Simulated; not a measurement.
Ideal-gas functions of `F[SiH](F)[Si](Cl)(Cl)Cl` at 400 K and 1 bar, from a frequency run at PBE0-D4/def2-TZVP.

Molar mass 201.54 g/mol, point group Cs (symmetry number 1), electronic degeneracy 1, moments of inertia 459.563, 685.841, 741.473 u Å². Harmonic wavenumbers (cm⁻¹, unscaled): 25, 66, 73, 152, 153, 176, 210, 262, 336, 381, 559, 598, 606, 810, 815, 883, 960, 2256.

Use S(trans) = R[1.5 ln M + 2.5 ln T − 1.1517]; rotational temperatures θ = 24.2544 K / I; S(rot) = R[ln(√π/σ · √(T³/θAθBθC)) + 1.5]; for each mode x = 1.438777 ν̃/T, S = R[x/(eˣ − 1) − ln(1 − e⁻ˣ)] and H = RT x/(eˣ − 1); 1 cm⁻¹ = 0.0119627 kJ/mol; R = 8.31446 J/(mol·K).

Q: By hand: the entropy, in J/(mol·K).

A: Translation 181.1. Rotation: θ = 0.0528, 0.0354, 0.0327 K, giving 132.3. Vibration, mode by mode: 28.35, 20.29, 19.46, 13.44, 13.38, 12.25, 10.84, 9.11, 7.23, 6.32, 3.78, 3.38, 3.31, 1.85, 1.83, 1.51, 1.21, 0.02, in all 157.5. Electronic 0.0. Sum 470.9 J/(mol·K).

Q: By hand: H − E and G − E in kJ/mol, counted from the electronic energy.

A: Zero-point energy ½ × 9321 × 0.0119627 = 55.8; thermal vibration 28.7; translation, rotation and pV give 4 RT = 13.3. H − E = 97.8 kJ/mol, and G − E = 97.8 − 400 × 470.9/1000 = -90.6 kJ/mol.

Vibration gives 33 % of the entropy, 68.1 J/(mol·K) of it from the modes under 150 cm⁻¹: soft modes count most, and the harmonic formula is weakest for them. The sum counts one conformer and one mirror image; others add a mixing term.

Wall times of runs on this molecule (8 atoms): PBE0-D4/def2-TZVP relaxation, 24 s; PBE0-D4/def2-TZVP vibrational analysis, 2.8 min. They ran on one NVIDIA H100 GPU, with 2 threads of AMD EPYC 7R13. The hosts and some GPUs were shared, and the program was a development build.
